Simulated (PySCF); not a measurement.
**SMILES ClC1=CC(=C2C=C2)C=C1, C₈H₅Cl**

Geometry (Å), atoms numbered from 1 in this order:
```xyz
14

Cl   -3.7173    1.0787   -1.9940
C    -2.3443    0.6868   -1.0301
C    -1.0358    0.8378   -1.3902
C    -0.2498    0.3779   -0.2599
C     1.1030    0.3498   -0.1804
C     2.3997    0.5780   -0.7179
C     2.3161    0.0760    0.5086
C    -1.1746   -0.0494    0.7764
C    -2.4428    0.1389    0.3078
H    -0.6530    1.2246   -2.3323
H     3.0253    0.9170   -1.5410
H     2.8256   -0.2863    1.3991
H    -0.8862   -0.4469    1.7491
H    -3.3798   -0.0736    0.8208
```

Level of theory: TDDFT CAM-B3LYP/aug-cc-pVDZ excited states, vertical, gas phase (PySCF). Geometry: PBE0-D3(BJ)/def2-SVP.

(1) How strongly do the lowest singlets absorb one photon, and two photons of half the energy?

## Answers

(1) δ for parallel linear polarisation; σ at the peak of a Lorentzian of half width 0.1 eV, single beam; Ω is circular over linear.
```
state  E (eV)      f  photon λ (nm)  δ (au)  σ (GM)     Ω                                    main
   S1    4.02  0.005            618    69.2    0.41  1.50        HOMO→LUMO 0.55, HOMO−1→LUMO 0.31
   S2    4.03  0.044            615    91.8    0.55  0.79    HOMO→LUMO+1 0.73, HOMO−1→LUMO+1 0.14
   S3    4.49  0.041            552      38    0.28  0.30        HOMO−1→LUMO 0.53, HOMO→LUMO 0.31
   S4    4.79  0.616            517    97.8    0.82  1.02    HOMO−1→LUMO+1 0.68, HOMO→LUMO+1 0.14
   S5    5.19  0.000            478     187    1.84  1.50      HOMO→LUMO+2 0.60, HOMO→LUMO+4 0.28
   S6    5.45  0.008            455     155    1.69  1.50  HOMO−1→LUMO+2 0.57, HOMO−1→LUMO+4 0.17
```

Among these, the strongest one-photon state is S4, the strongest two-photon state S5, with a dipole change of 8.5 D (relaxed, norm of the difference vector).

Run time: the PySCF run behind this (14 atoms in its input) took 79 s of wall time on one thread of Arm Neoverse V1. The host was shared with other jobs, which can slow a run.
